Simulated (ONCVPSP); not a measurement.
**Zn: excitation energies, all-electron against ONCV**

* Element: Zn (Z = 30)
* Generator: ONCVPSP 4.0.1
* Type: optimised norm-conserving Vanderbilt (ONCV)
* Functional: LDA (Perdew-Wang 92)
* Relativity: scalar-relativistic
* Frozen core: [Ne]
* Valence charge: 20
* Reference configuration: 3s2 3p6 3d9 (charge +3)
* Partial waves: 3s: rc 0.65 bohr, ncon 3, nbas 6, qcut 9.1 1/bohr, 2 projectors, debl 2.4 Ha; 3p: rc 1.10 bohr, ncon 5, nbas 9, qcut 10.5 1/bohr, 2 projectors, debl 3.3 Ha; 3d: rc 1.45 bohr, ncon 3, nbas 8, qcut 11.7 1/bohr, 2 projectors, debl 3.6 Ha
* Local potential: polynomial inside 0.55 bohr (lpopt 3, dvloc0 0 Ha)
* Core correction: Teter function fitted to the true core (icmod 2), fcfact 0.5

In the s channel the program set the typed energies aside and used -6.267, 0.250 Ha. In the p channel the program set the typed energies aside and used -4.593, 0.250 Ha.

Energies are relative to the spin-unpolarised reference configuration 3s2 3p6 3d9; without spin polarisation the order of configurations can differ from experiment.

```tsv
valence configuration	charge	ΔE all-electron (eV)	error AE − PS (meV)
3s2 3p6 3d10 4s2	0	-69.844	+39
3s2 3p6 3d10 4s1	+1	-59.659	+59
3s2 3p6 3d10	+2	-40.896	+95
3s2 3p6 3d10 4s1 4p1	0	-64.660	+51
```

The ONCVPSP run behind this took 3.5 s of wall time on one thread (processor not recorded).
